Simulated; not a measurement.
Consider the substitution at a C–B bond: `CBC(C)C` + `NB(O)F` → `CC(C)OB(N)F` + `BC`.

Isolated molecules relaxed with PBE0-D4/def2-TZVP; ΔE leaves out vibrations. CCSD(T)/CBS is the MP2 limit (def2-TZVPP, def2-QZVPP) plus CCSD(T) − MP2 in def2-TZVPP, frozen cores. This one scheme is used for every species. Functionals use def2-TZVPP. B3LYP here is the variant with VWN-RPA as its local correlation; programs differ in this. HSE06 is defined as in plane-wave codes. Each species was taken in one conformer, which may not be the lowest.

| level | ΔE (kJ/mol) | difference from CCSD(T)/CBS |
| --- | --- | --- |
| LDA (SPW92) | 60.7 | 2.7 |
| PBE-D4 | 60.7 | 2.7 |
| revPBE-D4 | 61.4 | 3.4 |
| BLYP-D4 | 51.6 | -6.4 |
| r2SCAN-D4 | 56.4 | -1.6 |
| B97M-V | 56.4 | -1.6 |
| PBE0-D4 | 60.6 | 2.6 |
| r2SCANh-D4 | 57.1 | -0.9 |
| r2SCAN0-D4 | 57.9 | -0.1 |
| HSE06-D4 | 60.7 | 2.7 |
| BHLYP-D4 | 49.5 | -8.5 |
| CAM-B3LYP-D4 | 48.9 | -9.1 |
| ωB97X-V | 50.5 | -7.5 |
| ωB97M-V | 55.2 | -2.8 |
| B2PLYP | 53.2 | -4.8 |
| PBE-QIDH | 60.4 | 2.4 |
| PBE | 60.1 | 2.1 |
| revPBE | 59.9 | 1.9 |
| BLYP | 50.0 | -8.0 |
| r2SCAN | 56.5 | -1.5 |
| PBE0 | 60.2 | 2.2 |
| B3LYP | 50.8 | -7.2 |
| r2SCANh | 57.1 | -0.9 |
| r2SCAN0 | 57.9 | -0.1 |
| HSE06 | 60.3 | 2.3 |
| BHLYP | 48.5 | -9.5 |
| LC-ωPBE | 57.8 | -0.2 |
| HF/def2-SVP | 34.2 | -23.8 |
| MP2/def2-SVP | 49.9 | -8.1 |
| CCSD/def2-SVP | 43.2 | -14.8 |
| HF/def2-TZVPP | 39.9 | -18.1 |
| MP2/def2-TZVPP | 61.5 | 3.5 |
| SCS-MP2/def2-TZVPP | 54.2 | -3.8 |
| CCSD/def2-TZVPP | 54.6 | -3.4 |
| CCSD(T)/def2-TZVPP | 55.4 | -2.6 |
| HF/def2-QZVPP | 40.1 | -17.9 |
| MP2/def2-QZVPP | 63.1 | 5.1 |
| HF/CBS(def2) | 40.1 | -17.9 |
| MP2/CBS(def2) | 64.1 | 6.1 |
| CCSD/CBS(def2) | 57.2 | -0.8 |
| CCSD(T)/CBS | 58.0 | 0 |

Largest T1 diagnostic among the species: 0.011.

At CCSD(T), def2-SVP lies −15.0 kJ/mol from the extrapolated value and def2-TZVPP −2.6 kJ/mol. Leaving LDA and LC-ωPBE aside and taking each functional with its dispersion term where it has one, the values spread over 12.4 kJ/mol, from CAM-B3LYP-D4 to revPBE-D4.

CCSD(T)/CBS has its own doubt, a few kJ/mol and more with outer-core shells, so smaller differences from it don't rank the levels.

Wall times of runs on species here (7 to 16 atoms): HSE06-D4/def2-TZVPP single point, 1.7 s on 2 threads; BLYP-D4/def2-TZVPP single point (4 runs), 1.2 to 9.5 s each on 2 threads, plus one NVIDIA H100 GPU for one of the runs; B97M-V/def2-TZVPP single point (4 runs), 3.1 to 27 s each on 2 threads, plus one NVIDIA H100 GPU for one of the runs; PBE0-D4/def2-TZVP vibrational analysis (4 runs), 38 s to 4.8 min each on 2 threads, plus one NVIDIA H100 GPU for 2 of the runs. The processor was AMD EPYC 7R13 (where recorded). Some hosts and some GPUs were shared, so the times are rough. The program was a development build.
